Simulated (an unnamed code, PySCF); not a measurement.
Energy difference 2 R1 → P1, each structure at its B3LYP-D3(BJ)/def2-SVP stationary point, reached from a drawn start (curvature not checked).
R1: Cl3In (SMILES [Cl][In]([Cl])[Cl]), charge 0, multiplicity 1.
P1: Cl6In2 (SMILES [Cl][In-]1([Cl])[Cl+][In-]([Cl])([Cl])[Cl+]1), charge 0, multiplicity 1.

P less R. No zero-point or thermal terms; no spin–orbit coupling.

Cores are frozen in the correlated methods. In cc and def2 sets filled d and f shells under p-block atoms count as core.

Programs: unnamed code (Gaussian orbitals); PySCF for the D3/D4 terms. All values are computed, each at the level named. Elements past Kr take the def2 small-core potentials, without spin–orbit coupling.

| level | reaction energy (eV) |
|---|---|
| HF/def2-SVP | -1.212 |
| HF/def2-TZVPP | -0.912 |
| PBE/def2-TZVPP | -1.039 |
| BLYP/def2-TZVPP | -0.806 |
| B3LYP-D4/def2-TZVPP | -1.232 |
| PBE0-D4/def2-TZVPP | -1.281 |
| MP2/def2-SVP | -1.553 |
| MP2/def2-QZVPP | (withheld) |
| CCSD(T)/def2-SVP | (withheld) |

**Question.** Complete the blanks.

**Answer.** 
- MP2/def2-QZVPP, reaction energy (eV): -1.329
- CCSD(T)/def2-SVP, reaction energy (eV): -1.516

The unnamed code is a program for electronic structure.
